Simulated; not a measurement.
The input (input.yaml):

```yaml
crystal:
  periodic: [false, false, false]
  atoms:
    - { symbol: B, position_ang: [-1.035433, -0.565513, -0.494321] }
    - { symbol: Br, position_ang: [-0.838321, 0.494236, -2.176533] }
    - { symbol: H, position_ang: [-1.750388, -0.113353, 0.334504] }
    - { symbol: H, position_ang: [-0.533484, -1.638139, -0.483207] }
    - { symbol: H, position_ang: [1.027967, 0.951282, -0.122399] }
    - { symbol: "N", position_ang: [1.234603, 0.565693, 0.793659] }
    - { symbol: H, position_ang: [1.432094, -0.42361, 0.721486] }
    - { symbol: H, position_ang: [0.462963, 0.729304, 1.426711] }
basis:
  gaussian: { orbitals: def2-mTZVP }
hamiltonian:
  xc: pbe0
  dispersion: d4
relax:
  f_tol: 0.03
  max_steps: 50
output:
  orbitals: {}
```

Command:

```bash
$ dft run input.yaml --threads 2 --pin off --max-ram 3072MiB --backend cpu --events-out ev --progress --plain --runs-dir out
```

Hardware: 2 threads of AMD EPYC 7R13 Processor (Zen 3), with other jobs on the host.

**Question.** Roughly how long does this run take, and how much memory?

**Answer.** 25 s, with a peak of 0.19 GiB, for 17 ionic steps.
